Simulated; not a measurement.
C2H7FSi2 can be A, `FC1[SiH2]C[SiH2]1`, or B, `C[Si@H]1[SiH2][C@H]1F`.

Computed with an electronic-structure code on PBE0-D4/def2-TZVP structures; ΔE is electronic, products minus reactants. CCSD(T)/CBS is the MP2 limit (def2-TZVPP, def2-QZVPP) plus CCSD(T) − MP2 in def2-TZVPP, frozen cores. Functionals use def2-TZVPP. Close contacts that the SMILES don't draw, and that count in the energies: H···Si 1.62 Å in `C[Si@H]1[SiH2][C@H]1F`.

Q: Which isomer does CCSD(T)/CBS put lower? Give the gap. (Best estimate.)

A: The calculation gave: A, by 26.6 kcal/mol.

Q: Give E(B) − E(A) in kcal/mol with PBE-D4, HF/def2-TZVPP, CCSD(T)/def2-TZVPP, ωB97M-V, MP2/def2-TZVPP, r2SCAN-D4, B2PLYP. (Best estimate.)

A: the program gave: PBE-D4 21.0, HF/def2-TZVPP 32.7, CCSD(T)/def2-TZVPP 26.0, ωB97M-V 24.6, MP2/def2-TZVPP 28.5, r2SCAN-D4 24.8, B2PLYP 25.8. None reverses the order clearly.

Largest T1 diagnostic: 0.015.

From PBE to PBE0 (25 % exact exchange), in def2-TZVPP and without D4, E(B) − E(A) moves by +3.6 kcal/mol. In def2-TZVPP, CCSD(T) changes the Hartree–Fock value by −6.7 kcal/mol (the triples alone add −1.0 kcal/mol) and MP2 changes it by −4.2 kcal/mol.

Wall-clock times of runs on species here (12 atoms): PBE-D4/def2-TZVPP single point (2 runs), 1.6 to 2.5 s each; CCSD(T)/def2-TZVPP single point (2 runs), 48 s to 2.6 min each. They ran on 4 threads of Arm Neoverse V2 or Intel Xeon 6975P-C. The hosts were shared, and the program was a development build.
